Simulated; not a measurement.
Results of a calculation; reference values are marked as such.
Ra76+, configuration [Ne] 3s2 (the NIST ground configuration). Code: a radial shooting solver on a logarithmic mesh with Libxc functionals. Model: scalar-relativistic Kohn-Sham, SCAN, spin-polarised, spherical densities, finite nucleus; meta-GGA in the generalised Kohn-Sham scheme; Fermi nuclear charge, rms radius 5.7211 fm.

Normalised radial functions P(r) = r R(r), r in bohr:

r	2s
0.000784	0.8871
0.000973	1.0274
0.001198	1.1776
0.001487	1.3483
0.001831	1.5245
0.002272	1.7148
0.00282	1.9043
0.003472	2.0739
0.004309	2.2184
0.005348	2.3051
0.006584	2.3028
0.008171	2.1729
0.01014	1.8704
0.01249	1.3793
0.0155	0.6404
0.01908	-0.2833
0.02368	-1.3998
0.02939	-2.5482
0.03618	-3.5031
0.04491	-4.1223
0.05574	-4.1915
0.06862	-3.7042
0.08517	-2.7755
0.1057	-1.7210
0.1301	-0.8779
0.1615	-0.3347
0.1989	-0.0967
0.2468	-0.0179
0.3063	-0.0020
0.3771	-0.0001
0.4681	0.0000

2s: eigenvalue -26154 eV, 1 radial node at r = 0.0180 bohr, <r> = 0.0604 bohr, 90 % of the charge inside 0.0940 bohr.

Cost: the calculation behind this took 0.09 s of wall time on one thread (processor not recorded).
